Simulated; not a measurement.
Input (B3LYP-D3(BJ)/def2-TZVP):

Input:
```yaml
crystal:
  periodic: [false, false, false]
  atoms:
    - {symbol: Pb, position_ang: [2.16262979, 0.87718531, -0.04693459]}
    - {symbol: Pb, position_ang: [-0.23335976, -0.08121613, -0.00710727]}
    - {symbol: H, position_ang: [-1.95079765, -0.76929727, 0.02149385]}
basis:
  gaussian:
    orbitals: def2-TZVP
hamiltonian:
  xc: b3lyp
  dispersion: d3bj
magnetization: {spin_polarized: true, initial_magnetization: 1}
relax: {f_tol: 0.002, max_steps: 150}
```

Output:

```
Functional definition: B3LYP
integrals: 0.04 GiB planned
904 factors; their error is unknown
mean field: 0.46 GiB planned
mean field evaluation 1: about -10515.3531 eV, gradient 9.6e0 eV
mean field evaluation 2: about -10513.6959 eV, gradient 1.8e1 eV
mean field evaluation 4: about -10515.9328 eV, gradient 1.5e0 eV
mean field evaluation 8: about -10515.9498 eV, gradient 3.4e-2 eV
mean field evaluation 16: about -10516.0165 eV, gradient 2.9e-4 eV
mean field evaluation 32: about -10516.0164 eV, gradient 1.2e-1 eV
mean field evaluation 64: about -10516.0165 eV, gradient 6.5e-4 eV
mean field evaluation 96: about -10516.0165 eV, gradient 4.2e-8 eV
mean field -10516.01652200 eV, -386.4564791714 hartree, gradient 1.7e-11 eV, S^2 0.751467; 7 other end points of the search recorded, 0 dependent functions left out
the calculation of the forces begins
reference -10516.01672616 eV, -386.4564866742 hartree; 23, 22 occupied and 83, 84 virtual orbitals, 904 factors
relax step   1: F+E_penalty+E_count = -10516.14904031 eV  Δ(F+E_penalty+E_count) = +0.000e0 eV  max|allowed force component| = 2.330e0 eV/Å  Δτ_max = 0.0000 Å  (620 SCF iters, accepted)
these checks for a lower state are left out or cut short: starts, cluster_reference, orbital_swaps, neighbouring_geometries, increment
integrals: 0.04 GiB planned
904 factors; their error is unknown
mean field: 0.46 GiB planned
mean field evaluation 128: about -10516.0784 eV, gradient 6.2e-3 eV
mean field -10516.07839214 eV, -386.4587528571 hartree, gradient 1.9e-10 eV, S^2 0.751528; 0 other end points of the search recorded, 0 dependent functions left out
the calculation of the forces begins
reference -10516.07859719 eV, -386.4587603927 hartree; 23, 22 occupied and 83, 84 virtual orbitals, 904 factors
relax step   2: F+E_penalty+E_count = -10516.20902480 eV  Δ(F+E_penalty+E_count) = -5.998e-2 eV  max|allowed force component| = 1.769e0 eV/Å  Δτ_max = 0.1417 Å  (172 SCF iters, accepted)
these checks for a lower state are left out or cut short: starts, cluster_reference, orbital_swaps, neighbouring_geometries, increment
integrals: 0.04 GiB planned
904 factors; their error is unknown
mean field: 0.46 GiB planned
mean field -10516.16802851 eV, -386.4620469329 hartree, gradient 1.4e-10 eV, S^2 0.751399; 0 other end points of the search recorded, 0 dependent functions left out
the calculation of the forces begins
reference -10516.16823355 eV, -386.4620544682 hartree; 23, 22 occupied and 83, 84 virtual orbitals, 904 factors
relax step   3: F+E_penalty+E_count = -10516.29909938 eV  Δ(F+E_penalty+E_count) = -9.007e-2 eV  max|allowed force component| = 3.857e-1 eV/Å  Δτ_max = 0.0517 Å  (166 SCF iters, accepted)
these checks for a lower state are left out or cut short: starts, cluster_reference, orbital_swaps, neighbouring_geometries, increment
integrals: 0.04 GiB planned
904 factors; their error is unknown
mean field: 0.46 GiB planned
mean field evaluation 160: about -10516.1733 eV, gradient 3.4e-5 eV
mean field -10516.17326378 eV, -386.4622393257 hartree, gradient 1.5e-10 eV, S^2 0.751390; 0 other end points of the search recorded, 0 dependent functions left out
the calculation of the forces begins
reference -10516.17346869 eV, -386.4622468558 hartree; 23, 22 occupied and 83, 84 virtual orbitals, 904 factors
relax step   4: F+E_penalty+E_count = -10516.30454464 eV  Δ(F+E_penalty+E_count) = -5.445e-3 eV  max|allowed force component| = 4.899e-2 eV/Å  Δτ_max = 0.0157 Å  (152 SCF iters, accepted)
these checks for a lower state are left out or cut short: starts, cluster_reference, orbital_swaps, neighbouring_geometries, increment
integrals: 0.04 GiB planned
904 factors; their error is unknown
mean field: 0.46 GiB planned
mean field -10516.17321933 eV, -386.4622376923 hartree, gradient 7.1e-10 eV, S^2 0.751385; 0 other end points of the search recorded, 0 dependent functions left out
the calculation of the forces begins
reference -10516.17342417 eV, -386.4622452198 hartree; 23, 22 occupied and 83, 84 virtual orbitals, 904 factors
relax step   5: F+E_penalty+E_count = -10516.30458030 eV  Δ(F+E_penalty+E_count) = -3.566e-5 eV  max|allowed force component| = 3.279e-2 eV/Å  Δτ_max = 0.0058 Å  (113 SCF iters, accepted)
[...]
these checks for a lower state are left out or cut short: starts, cluster_reference, orbital_swaps, neighbouring_geometries, increment
integrals: 0.04 GiB planned
904 factors; their error is unknown
mean field: 0.46 GiB planned
mean field -10516.18835763 eV, -386.4627940145 hartree, gradient 5.9e-6 eV, S^2 0.751747; 0 other end points of the search recorded, 0 dependent functions left out
the calculation of the forces begins
reference -10516.18856341 eV, -386.4628015767 hartree; 23, 22 occupied and 83, 84 virtual orbitals, 904 factors
relax step  13: F+E_penalty+E_count = -10516.32040412 eV  Δ(F+E_penalty+E_count) = -1.293e-2 eV  max|allowed force component| = 1.777e-1 eV/Å  Δτ_max = 0.1952 Å  (67 SCF iters, accepted)
these checks for a lower state are left out or cut short: starts, cluster_reference, orbital_swaps, neighbouring_geometries, increment
integrals: 0.04 GiB planned
904 factors; their error is unknown
mean field: 0.46 GiB planned
mean field evaluation 320: about -10516.1309 eV, gradient 4.5e-1 eV
mean field -10516.21749330 eV, -386.4638647306 hartree, gradient 5.2e-6 eV, S^2 0.754859; 0 other end points of the search recorded, 0 dependent functions left out
the calculation of the forces begins
reference -10516.21769987 eV, -386.4638723220 hartree; 23, 22 occupied and 83, 84 virtual orbitals, 904 factors
relax step  14: F+E_penalty+E_count = -10516.35069710 eV  Δ(F+E_penalty+E_count) = -3.029e-2 eV  max|allowed force component| = 4.974e-1 eV/Å  Δτ_max = 0.1957 Å  (70 SCF iters, accepted)
these checks for a lower state are left out or cut short: starts, cluster_reference, orbital_swaps, neighbouring_geometries, increment
integrals: 0.04 GiB planned
904 factors; their error is unknown
mean field: 0.46 GiB planned
mean field -10516.28516783 eV, -386.4663517237 hartree, gradient 3.4e-6 eV, S^2 0.764300; 0 other end points of the search recorded, 0 dependent functions left out
the calculation of the forces begins
reference -10516.28537540 eV, -386.4663593519 hartree; 23, 22 occupied and 83, 84 virtual orbitals, 904 factors
relax step  15: F+E_penalty+E_count = -10516.42053629 eV  Δ(F+E_penalty+E_count) = -6.984e-2 eV  max|allowed force component| = 6.696e-1 eV/Å  Δτ_max = 0.1963 Å  (72 SCF iters, accepted)
these checks for a lower state are left out or cut short: starts, cluster_reference, orbital_swaps, neighbouring_geometries, increment
integrals: 0.04 GiB planned
904 factors; their error is unknown
mean field: 0.46 GiB planned
mean field evaluation 352: about -10516.3146 eV, gradient 1.2e-1 eV
mean field -10516.38163400 eV, -386.4698967899 hartree, gradient 8.9e-6 eV, S^2 0.755024; 0 other end points of the search recorded, 0 dependent functions left out
the calculation of the forces begins
reference -10516.38184017 eV, -386.4699043665 hartree; 23, 22 occupied and 83, 84 virtual orbitals, 904 factors
relax step  16: F+E_penalty+E_count = -10516.52024398 eV  Δ(F+E_penalty+E_count) = -9.971e-2 eV  max|allowed force component| = 5.518e-1 eV/Å  Δτ_max = 0.1949 Å  (68 SCF iters, accepted)
these checks for a lower state are left out or cut short: starts, cluster_reference, orbital_swaps, neighbouring_geometries, increment
integrals: 0.04 GiB planned
904 factors; their error is unknown
mean field: 0.46 GiB planned
mean field -10516.46368018 eV, -386.4729119315 hartree, gradient 9.5e-6 eV, S^2 0.752164; 0 other end points of the search recorded, 0 dependent functions left out
the calculation of the forces begins
reference -10516.46388561 eV, -386.4729194808 hartree; 23, 22 occupied and 83, 84 virtual orbitals, 904 factors
relax step  17: F+E_penalty+E_count = -10516.60581017 eV  Δ(F+E_penalty+E_count) = -8.557e-2 eV  max|allowed force component| = 2.590e-1 eV/Å  Δτ_max = 0.1961 Å  (69 SCF iters, accepted)
these checks for a lower state are left out or cut short: starts, cluster_reference, orbital_swaps, neighbouring_geometries, increment
integrals: 0.04 GiB planned
904 factors; their error is unknown
mean field: 0.46 GiB planned
mean field evaluation 384: about -10516.5247 eV, gradient 1.8e-5 eV
mean field -10516.52470596 eV, -386.4751545877 hartree, gradient 1.8e-5 eV, S^2 0.751633; 0 other end points of the search recorded, 0 dependent functions left out
the calculation of the forces begins
reference -10516.52490786 eV, -386.4751620071 hartree; 23, 22 occupied and 83, 84 virtual orbitals, 904 factors
relax step  18: F+E_penalty+E_count = -10516.67048815 eV  Δ(F+E_penalty+E_count) = -6.468e-2 eV  max|allowed force component| = 2.203e-1 eV/Å  Δτ_max = 0.1869 Å  (52 SCF iters, accepted)
these checks for a lower state are left out or cut short: starts, cluster_reference, orbital_swaps, neighbouring_geometries, increment
integrals: 0.04 GiB planned
904 factors; their error is unknown
mean field: 0.46 GiB planned
mean field -10516.61287087 eV, -386.4783945883 hartree, gradient 1.5e-5 eV, S^2 0.751385; 0 other end points of the search recorded, 0 dependent functions left out
the calculation of the forces begins
reference -10516.61306935 eV, -386.4784018824 hartree; 23, 22 occupied and 83, 84 virtual orbitals, 904 factors
relax step  19: F+E_penalty+E_count = -10516.76261752 eV  Δ(F+E_penalty+E_count) = -9.213e-2 eV  max|allowed force component| = 4.246e-1 eV/Å  Δτ_max = 0.1955 Å  (52 SCF iters, accepted)
these checks for a lower state are left out or cut short: starts, cluster_reference, orbital_swaps, neighbouring_geometries, increment
integrals: 0.04 GiB planned
904 factors; their error is unknown
mean field: 0.46 GiB planned
mean field -10516.76696810 eV, -386.4840575571 hartree, gradient 5.3e-6 eV, S^2 0.751255; 0 other end points of the search recorded, 0 dependent functions left out
the calculation of the forces begins
reference -10516.76716255 eV, -386.4840647029 hartree; 23, 22 occupied and 83, 84 virtual orbitals, 904 factors
relax step  20: F+E_penalty+E_count = -10516.91756839 eV  Δ(F+E_penalty+E_count) = -1.550e-1 eV  max|allowed force component| = 4.273e-1 eV/Å  Δτ_max = 0.1962 Å  (53 SCF iters, accepted)
these checks for a lower state are left out or cut short: starts, cluster_reference, orbital_swaps, neighbouring_geometries, increment
integrals: 0.04 GiB planned
904 factors; their error is unknown
mean field: 0.46 GiB planned
mean field evaluation 416: about -10516.8849 eV, gradient 1.7e-5 eV
mean field -10516.88493224 eV, -386.4883926592 hartree, gradient 3.9e-6 eV, S^2 0.751165; 0 other end points of the search recorded, 0 dependent functions left out
the calculation of the forces begins
reference -10516.88512307 eV, -386.4883996720 hartree; 23, 22 occupied and 83, 84 virtual orbitals, 904 factors
relax step  21: F+E_penalty+E_count = -10517.03127032 eV  Δ(F+E_penalty+E_count) = -1.137e-1 eV  max|allowed force component| = 1.391e-1 eV/Å  Δτ_max = 0.1951 Å  (54 SCF iters, accepted)
these checks for a lower state are left out or cut short: starts, cluster_reference, orbital_swaps, neighbouring_geometries, increment
integrals: 0.04 GiB planned
904 factors; their error is unknown
mean field: 0.46 GiB planned
mean field -10516.88961840 eV, -386.4885648725 hartree, gradient 1.1e-5 eV, S^2 0.751139; 0 other end points of the search recorded, 0 dependent functions left out
the calculation of the forces begins
reference -10516.88980819 eV, -386.4885718472 hartree; 23, 22 occupied and 83, 84 virtual orbitals, 904 factors
relax step  22: F+E_penalty+E_count = -10517.03445208 eV  Δ(F+E_penalty+E_count) = -3.182e-3 eV  max|allowed force component| = 6.296e-2 eV/Å  Δτ_max = 0.0407 Å  (60 SCF iters, accepted)
these checks for a lower state are left out or cut short: starts, cluster_reference, orbital_swaps, neighbouring_geometries, increment
integrals: 0.04 GiB planned
904 factors; their error is unknown
mean field: 0.46 GiB planned
mean field -10516.89004733 eV, -386.4885806353 hartree, gradient 4.5e-6 eV, S^2 0.751146; 0 other end points of the search recorded, 0 dependent functions left out
the calculation of the forces begins
reference -10516.89023729 eV, -386.4885876163 hartree; 23, 22 occupied and 83, 84 virtual orbitals, 904 factors
relax step  23: F+E_penalty+E_count = -10517.03514647 eV  Δ(F+E_penalty+E_count) = -6.944e-4 eV  max|allowed force component| = 2.219e-3 eV/Å  Δτ_max = 0.0104 Å  (46 SCF iters, accepted)
these checks for a lower state are left out or cut short: starts, cluster_reference, orbital_swaps, neighbouring_geometries, increment
integrals: 0.04 GiB planned
904 factors; their error is unknown
mean field: 0.46 GiB planned
mean field evaluation 448: about -10516.8237 eV, gradient 8.2e-2 eV
mean field -10516.89004782 eV, -386.4885806531 hartree, gradient 9.0e-6 eV, S^2 0.751147; 0 other end points of the search recorded, 0 dependent functions left out
the calculation of the forces begins
reference -10516.89023778 eV, -386.4885876342 hartree; 23, 22 occupied and 83, 84 virtual orbitals, 904 factors
relax step  24: F+E_penalty+E_count = -10517.03514687 eV  Δ(F+E_penalty+E_count) = -3.987e-7 eV  max|allowed force component| = 3.489e-5 eV/Å  Δτ_max = 0.0002 Å  (50 SCF iters, accepted)
integrals: 0.04 GiB planned
904 factors; their error is unknown
mean field: 0.46 GiB planned
mean field evaluation 480: about -10516.6568 eV, gradient 8.4e-2 eV
mean field -10516.89004782 eV, -386.4885806531 hartree, gradient 9.0e-6 eV, S^2 0.751147; 8 other end points of the search recorded, 0 dependent functions left out
the calculation of the forces begins
reference -10516.89023778 eV, -386.4885876342 hartree; 23, 22 occupied and 83, 84 virtual orbitals, 904 factors
Total energy: -10517.03533684 eV, -386.4939199261 hartree
Atom 0 at     1.528243    -0.048120    -0.003705 Å, force    -0.000035     0.000012    -0.000001 eV/Å
Atom 1 at    -1.188670     0.989841    -0.061955 Å, force     0.000033    -0.000012     0.000001 eV/Å
Atom 2 at    -0.361101    -0.915050     0.033112 Å, force     0.000002     0.000000     0.000000 eV/Å
Dipole moment:     0.079445     0.207390    -0.009868 e Å
```
